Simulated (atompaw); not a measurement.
Logarithmic derivatives: zinc (Zn), PAW (atompaw)

atompaw 4.2.0.5 input, output lines left out:

```
Zn 30
GGA-PBE scalarrelativistic loggrid 1500 logderivrange -3 5 201
4 4 3 0 0 0
4 0 1.75
4 1 0
0 0 0
c
c
c
v
c
c
v
v
2
2.85 2.30 1.95 2.55
y
0.85
n
y
3.15
n
y
-0.1
n
custom polynom vanderbiltortho sinc
3 1 vpsmatchnc
2.00
2.00
2.85
2.85
0.85
0.85
```

The phase is arctan(r·u′/u) with u = r·R(r), unwrapped; energies in Ry, scanned from -3 to 5 Ry. A pole is an energy at which the radial function vanishes at the test radius. The pseudo phase is shifted by a multiple of π to meet the all-electron one at the reference energy, and phase errors are pseudo minus all-electron; the curves can meet again beyond the range given. Levels narrower than the energy grid can be missing from the lists of poles.

**Question.** For each channel, where are the poles, and over which energies does the pseudopotential scatter like the atom?

**Answer.**

```json
{"channel": "s", "radius (bohr)": "2.87", "reference energy (Ry)": "-0.58", "poles, all-electron": "0.29", "poles, pseudo": "0.29", "unbroken range about the reference energy with phases within 0.05 rad": "the whole range", "phase error 1 Ry above the reference energy (rad)": "-0.000"}
{"channel": "p", "radius (bohr)": "2.87", "reference energy (Ry)": "-0.19", "poles, all-electron": "1.22", "poles, pseudo": "1.22", "unbroken range about the reference energy with phases within 0.05 rad": "the whole range", "phase error 1 Ry above the reference energy (rad)": "-0.000"}
{"channel": "d", "radius (bohr)": "2.87", "reference energy (Ry)": "-0.91", "poles, all-electron": "-0.87, 2.93", "poles, pseudo": "-0.87, 2.94", "unbroken range about the reference energy with phases within 0.05 rad": "the whole range", "phase error 1 Ry above the reference energy (rad)": "+0.000"}
```

Note: ghost state, extra bound levels that the all-electron valence spectrum of the same l lacks: s at -459.5 eV. A true bound ghost makes a file unfit for plane-wave use.

Phases in the s channel:

```csv
E (Ry),all-electron,pseudo
-3.00,1.333,1.333
-2.52,1.299,1.299
-2.04,1.244,1.244
-1.56,1.135,1.135
-1.08,0.796,0.796
-0.60,-0.735,-0.735
-0.12,-1.414,-1.414
0.36,-1.588,-1.588
0.84,-1.685,-1.685
1.32,-1.772,-1.772
1.80,-1.891,-1.891
2.28,-2.131,-2.132
2.76,-2.890,-2.894
3.24,-4.008,-4.012
3.72,-4.378,-4.381
4.20,-4.519,-4.521
4.68,-4.594,-4.596
```

Run time: the atompaw run behind this took 5.3 s of wall time on one thread (processor not recorded).
